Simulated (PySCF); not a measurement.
**Ra⁺: ionisation energy**

Ra⁺ [Rn] 7s1 (2S) → Ra²⁺ [Rn] (1S), as a difference of total energies. All numbers are calculated (PySCF 2.14, the spin-free X2C one-electron Hamiltonian (Gaussian nucleus), in aug-cc-pVTZ-X2C (10s9p7d4f, 100 functions)). The calculations carry no spin-orbit coupling.

Q: Order these methods by the ionisation energy they give, lowest first.
A. r2SCAN0
B. PBE0
C. r2SCAN
D. PBE

A: C (9.930 eV), A (9.971 eV), B (10.123 eV), D (10.254 eV).

For comparison: 10.147 eV (measured; NIST Atomic Spectra Database, ionization energies).
